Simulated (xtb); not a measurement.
The aim was a calculation of anisole (C7H8O), singlet, geometry from GFN2-xTB, atoms displaced at random by about 0.06 Å a coordinate with xtb 6.7.1 with GFN2-xTB.

xtb was given this input:
```
$ xtb mol.xyz --gfn 2 --chrg 0 --uhf 0 --opt --cycles 2 --json

# file mol.xyz
16

C     -2.79184313     0.39004168    -0.19586036
O     -1.63223629    -0.30608736    -0.66945777
C     -0.51583817    -0.21694205    -0.28166140
C      0.62337225    -0.93159991    -0.85602295
C      1.85833295    -0.76231585    -0.57256086
C      2.35456514     0.16999890     0.52260278
C      1.14644327     1.07017612     1.09733723
C      0.04997318     0.73712936     0.82168727
H     -3.65464799    -0.22317771    -0.68819424
H     -2.87094874     0.07627390     0.85741359
H     -2.70371757     1.29336549    -0.18815328
H      0.35084770    -1.63795408    -1.58945330
H      2.81864194    -1.26277680    -0.96377500
H      3.15803280     0.33139806     0.75575109
H      1.44054303     1.71171413     1.93203154
H     -0.83970537     1.41482376     1.16620642
```

It wrote (shortened):

```
     1   6 C    3.942 --     9 H    0.980    11 H    0.978    10 H    0.978
                             2 O    0.971
     2   8 O    2.260 --     3 C    1.094     1 C    0.971
     3   6 C    3.935 --     4 C    1.354     8 C    1.338     2 O    1.094
     4   6 C    3.987 --     5 C    1.451     3 C    1.354    12 H    0.969
                             7 C    0.108
     5   6 C    3.992 --     4 C    1.451     6 C    1.444    13 H    0.969
                             8 C    0.101
     6   6 C    3.993 --     5 C    1.444     7 C    1.415    14 H    0.973
     7   6 C    3.992 --     8 C    1.473     6 C    1.415    15 H    0.970
                             4 C    0.108
     8   6 C    3.988 --     7 C    1.473     3 C    1.338    16 H    0.966
                             5 C    0.101
     9   1 H    0.995 --     1 C    0.980
    10   1 H    0.998 --     1 C    0.978
    11   1 H    0.997 --     1 C    0.978
    12   1 H    0.998 --     4 C    0.969
    13   1 H    0.998 --     5 C    0.969
    14   1 H    0.999 --     6 C    0.973
    15   1 H    0.999 --     7 C    0.970
    16   1 H    1.000 --     8 C    0.966
 ---------------------------------------------------------------------------

Topologies differ in total number of bonds
Writing topology from bond orders to xtbtopo.mol

molecular dipole:
                 x           y           z       tot (Debye)
 q only:       -0.437       0.191       0.157
   full:       -0.485       0.303       0.279       1.617
molecular quadrupole (traceless):
                xx          xy          yy          xz          yz          zz
 q only:        4.513      -1.879      -1.922      -0.975       0.436      -2.592
  q+dip:        4.796      -2.037      -1.851      -1.070       2.729      -2.945
   full:        4.306      -2.116      -1.632      -1.469       1.013      -2.674

optimized geometry written to: xtbopt.xyz

           -------------------------------------------------
          | TOTAL ENERGY              -23.107160533445 Eh   |
          | GRADIENT NORM               0.073471393769 Eh/α |
          | HOMO-LUMO GAP               4.273873547747 eV   |
           -------------------------------------------------

normal termination of xtb
```

Question: Diagnose this run.

Answer: --cycles 2 stops the optimiser early. The run doesn't converge: `*** FAILED TO CONVERGE GEOMETRY OPTIMIZATION IN 2 ITERATIONS ***`. Mend: leave the default.
```diff
-$ xtb mol.xyz --gfn 2 --chrg 0 --uhf 0 --opt --cycles 2 --json
+$ xtb mol.xyz --gfn 2 --chrg 0 --uhf 0 --opt --json
```
The mended run converges to -23.11319 Eh.
